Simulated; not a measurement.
Cm3+, configuration [Rn] 5f7.

All-electron calculation, scalar-relativistic Kohn-Sham, Slater X-alpha with alpha = 0.565, spin-unpolarised, spherical densities, finite nucleus; Fermi nuclear charge, rms radius 5.8153 fm. Program: a radial shooting solver on a logarithmic mesh with Libxc functionals.

Energy parts (eV):
total: -846223.31
kinetic: 1012512.50
electron-nucleus: -2157875.99
Hartree: 310268.74
exchange: -11128.56

Orbitals (lengths in bohr, moments of r in powers of bohr; <r^-3> diverges for s and p1/2):
orbital	occ.	eigenvalue (eV)	<r^-3>
1s	2	-128456.5	-
2s	2	-24414.16	-
2p	6	-19987.31	56830
3s	2	-6258.531	-
3p	6	-5042.431	14000
3d	10	-4050.288	1495
4s	2	-1647.373	-
4p	6	-1251.048	3760
4d	10	-874.7198	368.7
4f	14	-484.3253	83.73
5s	2	-391.1882	-
5p	6	-265.6186	940.0
5d	10	-139.9027	76.27
6s	2	-76.4280	-
6p	6	-46.5634	149.7
5f	7	-26.9050	8.348

The highest occupied level is 5f at -26.905 eV. For comparison, the ionisation energy in NIST's Atomic Spectra Database is 37.7 eV (semi-empirical). In exact Kohn-Sham theory the highest level is minus the ionisation energy, but local and semilocal functionals leave it too shallow, through self-interaction and a potential that decays too fast; potentials with the right tail come closer.

Beside tabulated values, note that spin-unpolarised runs miss the spin-polarisation part of the exchange energy of open shells, and scalar-relativistic runs lack spin-orbit coupling.

Time and hardware: the calculation behind this took 0.26 s on one thread (processor not recorded).
